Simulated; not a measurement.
All-electron atom: Fm3.25+ in [Rn] 5f8.75 7p2 (fractional occupations, a model configuration).

Calculated with a radial shooting solver on a logarithmic mesh with Libxc functionals: Dirac Kohn-Sham, PBE, spin-unpolarised, spherical densities, finite nucleus; open shells are shared between the two j in proportion to 2j + 1; Fermi nuclear charge, rms radius 5.89 fm (estimated from 0.836 A^(1/3) + 0.57 fm).

Energy parts (eV):
| part | energy |
|---|---|
| total | -949058.91 |
| kinetic | 1221500.50 |
| electron-nucleus | -2499985.65 |
| Hartree | 344625.38 |
| exchange-correlation | -15199.13 |

Orbitals (lengths in bohr, moments of r in powers of bohr; r(max) is where P^2 peaks):
orbital      occ.  eigenvalue (eV)   <1/r>    r(max)      <r>
1s1/2           2        -142191.3   143.4  0.006922  0.01201
2s1/2           2        -27481.19   37.02   0.04254  0.04948
2p1/2           2        -26620.99   37.10   0.02952  0.03950
2p3/2           4        -20775.12   25.12   0.03955  0.05089
3s1/2           2        -7157.414   13.32    0.1207   0.1294
3p1/2           2        -6754.332   13.26    0.1110   0.1208
3p3/2           4        -5378.246   10.07    0.1307   0.1412
3d3/2           4        -4742.710   9.977   0.09984   0.1211
3d5/2           6        -4478.306   9.396    0.1049   0.1270
4s1/2           2        -1948.414   5.717    0.2676   0.2792
4p1/2           2        -1760.064   5.614    0.2626   0.2760
4p3/2           4        -1386.430   4.525    0.2998   0.3147
4d3/2           4        -1088.730   4.352    0.2864   0.3084
4d5/2           6        -1022.384   4.147    0.2967   0.3194
4f5/2           6        -630.2066   3.909    0.2475   0.3021
4f7/2           8        -611.7723   3.833    0.2519   0.3074
5s1/2           2        -489.2671   2.599    0.5442   0.5669
5p1/2           2        -411.1750   2.489    0.5549   0.5833
5p3/2           4        -313.9662   2.074    0.6284   0.6634
5d3/2           4        -199.1381   1.861    0.6641   0.7223
5d5/2           6        -184.5853   1.780    0.6869   0.7490
5f5/2        3.75         -57.0745   1.334    0.7994   0.9805
5f7/2           5         -54.7356   1.303    0.8145    1.003
6s1/2           2        -107.8820   1.123     1.123    1.208
6p1/2           2         -83.0088   1.018     1.203    1.316
6p3/2           4         -65.0330  0.8507     1.387    1.525
7p1/2    0.666667         -26.1731  0.4194     2.837    3.037
7p3/2     1.33333         -22.8680  0.3708     3.216    3.404

The highest occupied level is 7p3/2 at -22.868 eV. The electron density at the nucleus is 1.218e+07 e/bohr^3.

Run time: the run behind this needed 0.16 s of wall time on one thread (processor not recorded).
